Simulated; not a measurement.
Several starts with the same atoms were relaxed. H4S2Si2, drawn as [SiH2]1[SiH2]SS1. Multiplicity 1 throughout.

Each start was first relaxed at a cheaper level, as named. Atoms are numbered as in the pre-relaxed start A:

```xyz
8

Si    -1.1751    -0.2004    -0.0903
Si     1.0684    -0.2181     0.4901
S      1.3124     0.9217    -1.3335
S     -0.6626     1.6413    -1.1045
H     -1.5594    -1.2822    -1.0362
H     -2.2694     0.0092     0.8942
H      1.9010    -1.4499     0.4740
H      1.3846     0.5783     1.7060
```
Charge 0, spin multiplicity 1.

Level of theory: frozen-core MP2/def2-TZVP, restricted as run.

```json
[
 {"": "A", "start": "unrefined distance-geometry conformer 2; pre-relaxed with PBE0/def2-TZVP", "first stationary point": "minimum", "final structure": "same bonds", "point group": "C2", "ΔE (kcal/mol)": "0.0"},
 {"": "B", "start": "flat 2D drawing taken as the geometry; pre-relaxed with PBE0/def2-TZVP", "first stationary point": "saddle of order 2 (C2v; mode on H; against the end: Si–Si 2.58 against 2.32 Å; S–S 2.05 against 2.12 Å; sorted bond angles differing by up to 64°; Si–S–S–Si torsions 0° against 33°)", "final structure": "same bonds", "point group": "C2", "ΔE (kcal/mol)": "0.0"},
 {"": "C", "start": "force-field geometry of the drawing; pre-relaxed with PBE0/def2-TZVP", "first stationary point": "first-order saddle (C2v; mode on H/S; against the end: another conformation, Si–S–S–Si torsions 0° against 33°)", "final structure": "same bonds", "point group": "C2", "ΔE (kcal/mol)": "0.0"}
]
```

A symmetric start tends to keep its symmetry and may stop on a saddle point; such points were followed down their imaginary modes. ΔE is the electronic energy of the final structure above the lowest one found. Bonds are judged by distance (1.2 times the sum of covalent radii, 1.32 for bridging hydrogen, 1.5 where pieces are held stiffly; atoms across a flat four-ring of two O, N, S or halogen bridges, and doubly bridged s-block atoms, are not joined). These are local relaxations, not a global search. Ring puckers were sampled by these starts alone.
